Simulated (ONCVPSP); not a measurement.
# einsteinium (Es): excitation energies, all-electron against ONCV

| Quantity | Value |
| --- | --- |
| Element | Es (Z = 99) |
| Generator | ONCVPSP 4.0.1 |
| Type | optimised norm-conserving Vanderbilt (ONCV) |
| Functional | PBE |
| Relativity | scalar-relativistic |
| Frozen core | [Xe] 4f14 5d10 |
| Valence charge | 21 |
| Reference configuration | 5f11 6s2 6p6 7s1 7p1 |
| Partial waves | 6s+7s: rc 1.80 bohr, ncon 4, nbas 8, qcut 5.9 1/bohr, 2 projectors; 6p+7p: rc 2.50 bohr, ncon 3, nbas 6, qcut 5.8 1/bohr, 3 projectors, debl 1.6 Ha; d scattering state at 0.26 Ha: rc 2.35 bohr, ncon 3, nbas 6, qcut 4 1/bohr, 2 projectors, debl 3.2 Ha; 5f: rc 1.25 bohr, ncon 4, nbas 9, qcut 15.3 1/bohr, 1 projector |
| Local potential | polynomial inside 0.95 bohr (lpopt 5, dvloc0 0 Ha) |
| Core correction | Teter function, fcfact 3.75, rcfact 1.65 |

In the d channel the program set the typed energies aside and used 0.050, 3.250 Ha.

Energies are relative to the spin-unpolarised reference configuration 5f11 6s2 6p6 7s1 7p1; without spin polarisation the order of configurations can differ from experiment.

```csv
valence configuration,charge,ΔE all-electron (eV),error AE − PS (meV)
5f11 6s2 6p6 7s2 7p0,0,-3.323,+2.0
5f11 6s2 6p6 7s1 7p0,+1,3.341,-2.3
5f11 6s2 6p6 7s0 7p0,+2,15.820,-12
5f11 6s2 6p6 6d0.5 7s1.5 7p0,0,-1.636,-0.7
```

Levels in the configuration 5f11 6s2 6p6 7s0 7p0:

```json
{"level": "5f", "all-electron (eV)": "-19.025", "pseudo (eV)": "-19.029"}
{"level": "6s", "all-electron (eV)": "-72.772", "pseudo (eV)": "-72.771"}
{"level": "6p", "all-electron (eV)": "-39.053", "pseudo (eV)": "-39.049"}
```

Note: ghosts flagged at negative energy: s at -437.5 eV, p at -82.2 eV; GHOST(+) flagged for d at 51.9 eV. A true bound ghost makes a file unfit for plane-wave use.

The ONCVPSP run behind this took 10 s of wall time on one thread (processor not recorded).
